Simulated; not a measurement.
`C[N](C)[GaH][BH]Br` and `C[N](C)[GaH2]` differ in one atom or group.

PBE0-D4/def2-TZVP geometries, multiplicity 1. Each molecule was computed in one conformer, which needn't be the lowest.

Scalar relativity is left out up to krypton.

```csv
property,`C[N](C)[GaH][BH]Br`
LUMO energy (B3LYP/def2-TZVPP) / eV,-2.79
HOMO–LUMO gap (PBE0/def2-TZVPP) / eV,3.80
HOMO–LUMO gap (ωB97M-V/def2-TZVPP) / eV,7.87
size of the dipole moment (PBE/def2-TZVPP) / D,1.80
HOMO–LUMO gap (PBE/def2-TZVPP) / eV,1.98
size of the dipole moment (ωB97M-V/def2-TZVPP) / D,1.30
```

**Question.** What does the change do to each property? (Best estimate.)

**Answer.** The program gave:
```
                                          property  `C[N](C)[GaH2]`  shift
               LUMO energy (B3LYP/def2-TZVPP) / eV            -1.09   1.70
              HOMO–LUMO gap (PBE0/def2-TZVPP) / eV             5.51   1.71
           HOMO–LUMO gap (ωB97M-V/def2-TZVPP) / eV             9.42   1.55
    size of the dipole moment (PBE/def2-TZVPP) / D             1.00  -0.80
               HOMO–LUMO gap (PBE/def2-TZVPP) / eV             3.61   1.63
size of the dipole moment (ωB97M-V/def2-TZVPP) / D             0.66  -0.64
```

With PBE0 the HOMO rises by 0.09 eV and the LUMO rises by 1.81 eV, so the gap widens by about 1.72 eV. PBE moves the HOMO by 0.18 eV and ωB97M-V by 0.04 eV. Dipoles are sizes alone; their direction can turn.

B3LYP here is the variant with VWN-RPA as its local correlation; programs differ in this.

Spin–orbit coupling is left out; it splits and shifts lone-pair levels of the heavy atoms by tenths of an eV.

Positive LUMOs are unbound, so they and the gaps depend on the basis.

Wall-clock times of runs on species here (12 to 14 atoms): PBE0-D4/def2-TZVPP single point (2 runs), 3.2 to 3.5 s each on 2 to 4 threads, plus one NVIDIA H100 GPU for one of the runs; PBE0-D4/def2-TZVP vibrational analysis (2 runs), 2.8 to 3.4 min each on 2 to 4 threads, plus one NVIDIA H100 GPU for one of the runs. They ran on AMD EPYC 7R13 or Arm Neoverse V1. The hosts and some GPUs were shared, and the program was a development build.
